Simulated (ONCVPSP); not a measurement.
# LDA (Perdew-Wang 92) ONCV dataset for krypton (Kr), scalar-relativistic all-electron reference.

ONCVPSP 4.0.1 input, shortened (lines: element, Z, core and valence counts, functional; n l f; lmax; l rc ep ncon nbas qcut; lloc lpopt rc5 dvloc0; l nproj debl; icmod fcfact rcfact), LDA (Perdew-Wang 92), scalar-relativistic:

```
  Kr 36.00    3    5  -001012      upf
    1    0    2.00
    2    0    2.00
    2    1    6.00
    3    0    2.00
    3    1    6.00
    3    2   10.00
    4    0    2.00
    4    1    6.00
    2
    0    0.90    0.00    4    7   16.30
    1    0.80    0.00    4    7   19.20
    2    0.65    0.00    4    9   28.70
    4    5    0.45    4.00
    0    3    1.80
    1    2    3.50
    2    2    0.30
    0    0.00    0.00
```

In the d channel the program set the typed energies aside and used -3.003, 0.250 Ha.

All-electron outer shells of the reference configuration (LDA (PZ), scalar-relativistic, ld1.x):

```tsv
shell	level (eV)	outermost node (bohr)	outermost maximum (bohr)
2s	-1861.87	0.06	0.15
2p	-1647.77	–	0.12
3s	-263.07	0.22	0.47
3p	-194.91	0.20	0.46
3d	-81.71	–	0.41
4s	-23.22	0.64	1.34
4p	-9.39	0.67	1.55
```

Task: Estimate the cutoffs (Ha) at which the residual kinetic energy of the hardest occupied pseudo-wave falls to 1 and 0.1 mHa per electron.

Result: 282 Ha and 320 Ha.

Task: What does a ghost test show?

Result: No bound ghost flagged; GHOST(+) flags only above 600 eV.

Task: Which valence shell sets the plane-wave cutoff?

Result: 3d: 282 Ha for 1 mHa per electron, against 87 Ha for 3p.

Task: Tests: 3s2 3p6 3d10 4s2 4p5; 3s2 3p6 3d10 4s2 4p4; 3s2 3p6 3d10 4s2 4p3; 3s2 3p6 3d10 4s2 4p2. Which has the largest error in its energy relative to the reference configuration, and how large is it?

Result: 3s2 3p6 3d10 4s2 4p2, with -6.4 meV (all-electron minus pseudo) on +127.12 eV.

Timing: the ONCVPSP run behind this took 4.4 s on one thread (processor not recorded).
